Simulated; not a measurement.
Wavefunction ladder for C₂H₅BSi (`C#CB[SiH3]`)

```xyz
9

C    -0.603   -1.547   -1.900
C     0.070   -0.847   -1.177
B     0.857    0.029   -0.255
Si   -0.086    0.918    1.292
H    -1.187   -2.166   -2.542
H     2.024    0.184   -0.467
H    -0.756   -0.114    2.133
H     0.823    1.715    2.158
H    -1.142    1.827    0.759
```

The species carries charge 0 and has multiplicity 1. All single points use the PBE0-D4/def2-TZVP geometry. Frozen core, restricted reference. CBS rows extrapolate triple and quadruple zeta; past MP2 they add the triple-zeta difference.

| basis | HF (Eh) | MP2 corr. | CCSD corr. | (T) | CCSD(T) total |
| --- | --- | --- | --- | --- | --- |
| def2-SVP | -392.01073 | -0.42827 | -0.47649 | -0.01837 | -392.50559 |
| def2-TZVPP | -392.22857 | -0.52057 | -0.56357 | -0.02640 | -392.81854 |
| def2-QZVPP | -392.24179 | -0.55493 | – | – | – |
| CBS(def2) | -392.24361 | -0.58038 | -0.62338 | as TZ | -392.89339 |

Wall times of runs on this molecule (9 atoms): PBE0-D4/def2-SVP single point, 0.85 s; PBE0-D4/def2-TZVPP single point, 2.2 s; MP2/def2-QZVPP single point, 14 s; PBE0-D4/def2-TZVP vibrational analysis, 94 s. They ran on 2 threads of Arm Neoverse V2. The hosts were shared, and the program was a development build.
